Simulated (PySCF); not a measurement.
Family: silicon hydride cages (EH)n. Gas-phase values, no solvent. Each species was relaxed from one start; no search for lower structures was made at this level. Strings in code marks are SMILES.

The S1–T1 gap (TDA) from two functionals at the same geometries (B3LYP-D3(BJ)/def2-SVP), both in PySCF: PBE-D3(BJ)/def2-SVP and PBE0-D3(BJ)/def2-SVP. Excitations are Tamm–Dancoff values on a coarser integration grid. The basis has no diffuse functions, so Rydberg states are missing or too high.

```csv
species,PBE0-D3(BJ)/def2-SVP (eV)
[3]prismane cage Si6H6 `[SiH]12[SiH]3[SiH]1[SiH]1[SiH]2[SiH]31`,0.48
[5]prismane cage Si10H10 `[SiH]12[SiH]3[SiH]4[SiH]1[SiH]1[SiH]2[SiH]2[SiH]3[SiH]4[SiH]12`,0.25
[6]prismane cage Si12H12 `[SiH]12[SiH]3[SiH]4[SiH]1[SiH]1[SiH]4[SiH]4[SiH]5[SiH]3[SiH]2[SiH]5[SiH]14`,0.22
```

What does PBE-D3(BJ)/def2-SVP give for each?


- [3]prismane cage Si6H6 `[SiH]12[SiH]3[SiH]1[SiH]1[SiH]2[SiH]31`: 0.43
- [5]prismane cage Si10H10 `[SiH]12[SiH]3[SiH]4[SiH]1[SiH]1[SiH]2[SiH]2[SiH]3[SiH]4[SiH]12`: 0.19
- [6]prismane cage Si12H12 `[SiH]12[SiH]3[SiH]4[SiH]1[SiH]1[SiH]4[SiH]4[SiH]5[SiH]3[SiH]2[SiH]5[SiH]14`: 0.15
Over these rows, drawn at random from the members with no instability flagged (it was tested for open shells, ions and some series alone), PBE minus PBE0-D3(BJ): mean -0.06 eV, from -0.07 eV to -0.05 eV.
